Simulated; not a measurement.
All-electron atom: Tb4+ in [Xe] 4f7. Method: scalar-relativistic Kohn-Sham, B86b exchange with PBE correlation, spin-polarised, spherical densities, point nucleus; open shells are filled with parallel spins first (spin-orbit coupling, left out, can overturn this in heavy ions); computed with a radial shooting solver on a logarithmic mesh with Libxc functionals.

Radial electron density D(r) = 4 pi r^2 rho(r):

r (bohr)  D(r) (e/bohr)   spin D(r)
0.003079          24.31   0.0000509
0.004042          34.60   0.0000706
0.005348          47.76   0.0000936
0.007075          62.46    0.000114
0.009287          75.85    0.000121
0.01229           85.09    0.000102
0.01613           86.65   0.0000415
0.02134           81.40  -0.0000810
0.02801           76.85   -0.000308
0.03706           83.44   -0.000873
0.04904           102.5    -0.00229
0.06437           115.7    -0.00405
0.08517           105.6     0.00336
0.1118            88.29      0.0661
0.1479            93.78       0.346
0.1942            102.0        1.16
0.2569            73.50        3.03
0.3399            44.48        5.95
0.4461            49.69        8.61
0.5903            47.26        9.13
0.7748            27.08        7.18
1.025             14.74        4.21
1.346             9.932        1.76
1.78              4.557       0.400
2.356             1.036      0.0329
3.092            0.1071   -0.000983
4.091          0.003452   -0.000147

D(r) has 4 maxima, at r = 0.0149, 0.0665, 0.185, 0.503 bohr, and minima at 0.0285, 0.121, 0.362 bohr, inside which lie 1.94, 11.13, 29.39 electrons.

Run time: the calculation behind this took 0.26 s (wall time) on one thread (processor not recorded).
